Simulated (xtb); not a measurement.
xtb input (GFN1-xTB):

```bash
xtb mol.xyz --gfn 1 --sp --chrg -1 --uhf 0
```
mol.xyz:
```
4

F     -0.22002645    -1.07656163     0.55314274
O      0.12486585     1.04975779    -0.56703464
H      1.05379305     1.18859440    -0.36058135
H     -0.07248177     0.10239789    -0.08142613
```

Output:

```
           -------------------------------------------------
          |                Calculation Setup                |
           -------------------------------------------------

molecular fragmentation (1/2 indicates fragments):
1222
# atoms in fragment 1/2:     1     3
 fragment masses (1/2) :       19.00       18.02
CMA distance (Bohr)    :   4.492
constraining FC (au)   :  0.0500

           -------------------------------------------------
          |                 G F N 1 - x T B                 |
           -------------------------------------------------

        Reference                      10.1021/acs.jctc.7b00118
      * Hamiltonian:
        H0-scaling (s, p, d)           1.850000    2.250000    2.000000
        zeta-weighting                 0.000000
      * Dispersion:
        s8                             2.400000
        a1                             0.630000
        a2                             5.000000
        s9                             0.000000
      * Repulsion:
        kExp                           1.500000
        rExp                           1.000000
      * Coulomb:
        alpha                          2.000000
        third order                    atomic
        anisotropic                    false
      * Halogen bond correction:
        rad-scale                      1.300000
        damping                        0.440000

          ...................................................
          :                      SETUP                      :
          :.................................................:
          :  # basis functions                  12          :
          :  # atomic orbitals                  12          :
          :  # shells                            8          :
          :  # electrons                        16          :
          :  # halogen bonds                     0          :
          :  max. iterations                   250          :
          :  Hamiltonian                  GFN1-xTB          :
          :  restarted?                      false          :
          :  GBSA solvation                  false          :
          :  PC potential                    false          :
          :  electronic temp.          300.0000000     K    :
          :  accuracy                    1.0000000          :
          :  -> integral cutoff          0.2500000E+02      :
          :  -> integral neglect         0.1000000E-07      :
          :  -> SCF convergence          0.1000000E-05 Eh   :
          :  -> wf. convergence          0.2000000E-04 e    :
          :  Broyden damping             0.4000000          :
          :  net charge                         -1          :
          :  unpaired electrons                  0          :
          ...................................................

 iter      E             dE          RMSdq      gap      omega  full diag
   1    -11.1590046 -0.111590E+02  0.443E+00    8.20       0.0  T
   2    -11.1599013 -0.896657E-03  0.268E+00    7.59       1.0  T
   3    -11.1600857 -0.184481E-03  0.930E-02    6.85       1.0  T
   4    -11.1601159 -0.301456E-04  0.243E-02    6.97       2.1  T
   5    -11.1601168 -0.879382E-06  0.457E-03    7.00      10.9  T
   6    -11.1601168 -0.160066E-07  0.856E-04    7.01      58.4  T
   7    -11.1601168 -0.542753E-09  0.111E-05    7.01    4513.6  T
   8    -11.1601168 -0.568434E-13  0.426E-06    7.01   11738.2  T

   *** convergence criteria satisfied after 8 iterations ***

         #    Occupation            Energy/Eh            Energy/eV
      -------------------------------------------------------------
         1        2.0000           -0.4857033             -13.2167
         2        2.0000           -0.4139482             -11.2641
         3        2.0000           -0.3261795              -8.8758
         4        2.0000           -0.2771294              -7.5411
         5        2.0000           -0.2261448              -6.1537
         6        2.0000           -0.1499314              -4.0798
         7        2.0000           -0.1498096              -4.0765
         8        2.0000           -0.1487968              -4.0490 (HOMO)
         9                          0.1086809               2.9574 (LUMO)
        10                          0.2413136               6.5665
        11                          0.5781047              15.7310
        12                          0.6804217              18.5152
      -------------------------------------------------------------
                  HL-Gap            0.2574777 Eh            7.0063 eV
             Fermi-level           -0.0200580 Eh           -0.5458 eV

 SCC (total)                   0 d,  0 h,  0 min,  0.001 sec
 SCC setup                      ...        0 min,  0.000 sec (  5.153%)
 Dispersion                     ...        0 min,  0.000 sec (  2.277%)
 classical contributions        ...        0 min,  0.000 sec (  1.187%)
 integral evaluation            ...        0 min,  0.000 sec ( 20.583%)
 iterations                     ...        0 min,  0.001 sec ( 38.052%)
 molecular gradient             ...        0 min,  0.000 sec ( 26.826%)
 printout                       ...        0 min,  0.000 sec (  5.352%)

         :::::::::::::::::::::::::::::::::::::::::::::::::::::
         ::                     SUMMARY                     ::
         :::::::::::::::::::::::::::::::::::::::::::::::::::::
         :: total energy             -11.135923193521 Eh    ::
         :: gradient norm              0.008164356970 Eh/a0 ::
         :: HOMO-LUMO gap              7.006325741427 eV    ::
         ::.................................................::
         :: SCC energy               -11.160116776230 Eh    ::
         :: -> electrostatic           0.297474462466 Eh    ::
         :: repulsion energy           0.024505054574 Eh    ::
         :: dispersion energy         -0.000311471864 Eh    ::
         :: halogen bond corr.         0.000000000000 Eh    ::
         :: add. restraining           0.000000000000 Eh    ::
         :: total charge              -1.000000000000 e     ::
         :::::::::::::::::::::::::::::::::::::::::::::::::::::

           -------------------------------------------------
          |                Property Printout                |
           -------------------------------------------------

    * Orbital Energies and Occupations

         #    Occupation            Energy/Eh            Energy/eV
      -------------------------------------------------------------
         1        2.0000           -0.4857033             -13.2167
         2        2.0000           -0.4139482             -11.2641
         3        2.0000           -0.3261795              -8.8758
         4        2.0000           -0.2771294              -7.5411
         5        2.0000           -0.2261448              -6.1537
         6        2.0000           -0.1499314              -4.0798
         7        2.0000           -0.1498096              -4.0765
         8        2.0000           -0.1487968              -4.0490 (HOMO)
         9                          0.1086809               2.9574 (LUMO)
        10                          0.2413136               6.5665
        11                          0.5781047              15.7310
        12                          0.6804217              18.5152
      -------------------------------------------------------------
                  HL-Gap            0.2574777 Eh            7.0063 eV
             Fermi-level           -0.0200580 Eh           -0.5458 eV

  Mulliken/CM5 charges         n(s)   n(p)   n(d)
     1F    -0.82121 -0.84485   1.947  5.874  0.000
     2O    -0.79515 -1.08583   1.735  5.060  0.000
     3H     0.25356  0.42070   0.746  0.000  0.000
     4H     0.36281  0.50997   0.637  0.000  0.000
Note: The following floating-point exceptions are signalling: IEEE_DENORMAL
normal termination of xtb

Wiberg/Mayer (AO) data.
largest (>0.10) Wiberg bond orders for each atom

 ---------------------------------------------------------------------------
     #   Z sym  total        # sym  WBO       # sym  WBO       # sym  WBO
 ---------------------------------------------------------------------------
     1   9 F    0.330 --     4 H    0.249
     2   8 O    1.663 --     3 H    0.945     4 H    0.646
     3   1 H    0.955 --     2 O    0.945
     4   1 H    0.896 --     2 O    0.646     1 F    0.249
 ---------------------------------------------------------------------------

Topologies differ in total number of bonds
Writing topology from bond orders to xtbtopo.mol

 dipole moment from electron density (au)
     X       Y       Z
   0.9308   0.6987  -0.1159  total (Debye):    2.973

           -------------------------------------------------
          | TOTAL ENERGY              -11.135923193521 Eh   |
          | GRADIENT NORM               0.008164356970 Eh/α |
          | HOMO-LUMO GAP               7.006325741427 eV   |
           -------------------------------------------------

------------------------------------------------------------------------
------------------------------------------------------------------------
 total:
 SCF:
```

It need not be the lowest isomer of its formula.
